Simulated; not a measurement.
Reaction (redistribution): `[BH2][AlH][CH2][SiH3]` + `C#C[SiH3]` → `[BH2][AlH2]` + `C#C[SiH2]C[SiH3]`

Computed with an electronic-structure code on PBE0-D4/def2-TZVP structures; ΔE is electronic, products minus reactants. CCSD(T)/CBS is the MP2 limit (def2-TZVPP, def2-QZVPP) plus CCSD(T) − MP2 in def2-TZVPP, frozen cores. This one scheme is used for every species. DFT in def2-TZVPP. B3LYP here is the variant with VWN-RPA as its local correlation; programs differ in this. One conformer a species, not always the lowest.

`[BH2][AlH][CH2][SiH3]`:

```xyz
12

B    -0.371    2.639   -0.064
Al   -0.999    0.680   -0.572
C     0.281   -0.787   -0.783
Si    0.649   -1.676    0.815
H    -0.251    3.010    1.071
H    -0.108    3.477   -0.883
H    -2.547    0.347   -0.769
H     1.231   -0.414   -1.182
H    -0.123   -1.518   -1.492
H    -0.609   -2.180    1.435
H     1.281   -0.741    1.789
H     1.565   -2.836    0.636
```

`C#C[SiH3]`:

Cartesian coordinates in Å:
```
C -0.713 -1.227 -1.354
C -0.274 -0.472 -0.521
Si 0.388 0.668 0.737
H -1.100 -1.894 -2.089
H 1.649 0.113 1.287
H 0.655 1.987 0.113
H -0.605 0.825 1.828
```

`[BH2][AlH2]`:

Cartesian coordinates in Å:
```
B -0.202 -1.092 0.085
Al 0.182 0.981 -0.077
H 0.651 -1.925 -0.054
H -1.292 -1.536 0.324
H 0.604 1.840 1.198
H 0.057 1.732 -1.477
```

`C#C[SiH2]C[SiH3]`:

Cartesian coordinates in Å:
```
C 1.944 -0.727 -2.855
C 1.079 -0.328 -2.116
Si -0.217 0.264 -0.971
C 0.191 -0.218 0.785
Si -1.071 0.330 2.056
H 2.707 -1.079 -3.512
H -0.309 1.741 -1.096
H -1.512 -0.334 -1.385
H 0.293 -1.307 0.832
H 1.166 0.208 1.045
H -0.666 -0.097 3.422
H -1.205 1.811 2.044
H -2.400 -0.264 1.750
```

| level | ΔE (kcal/mol) |
| --- | --- |
| PBE0-D4 | 1.4 |
| PBE0 | 1.8 |
| B3LYP | 2.2 |
| CCSD/def2-TZVPP | 1.4 |

(1) What does CCSD(T)/CBS give? (Best estimate.)

Largest T1 diagnostic among the species: 0.013.

Results:

(1) Computed: +1.5 kcal/mol. The listed levels differ from it by -0.1, 0.3, 0.7, -0.1 kcal/mol.

The D4 term adds −0.8 kcal/mol with B3LYP and −0.4 kcal/mol with PBE0; it sums over pairs of atoms, weighted by their polarisabilities, and B3LYP, whose exchange is more repulsive, gets the larger term.

CCSD(T)/CBS has its own doubt, a few kJ/mol and more with outer-core shells, so smaller differences from it don't rank the levels.

Wall times of runs on species here (6 to 13 atoms): PBE0-D4/def2-TZVPP single point (4 runs), 0.65 to 4.3 s each on 2 to 4 threads; PBE0-D4/def2-TZVP relaxation (4 runs), 3.6 to 26 s each on 2 to 4 threads; PBE0-D4/def2-TZVP vibrational analysis (3 runs), 16 s to 3.5 min each on 2 threads; MP2/def2-QZVPP single point (3 runs), 4.9 to 33 s each on 2 to 4 threads; CCSD(T)/def2-TZVPP single point (4 runs), 2.7 s to 9.5 min each on 2 to 4 threads; CCSD(T)/def2-QZVPP single point, 3.7 min on 2 threads. They ran on various Arm Neoverse and Intel Xeon processors (where recorded). Some hosts were shared with other jobs. The program was a development build.
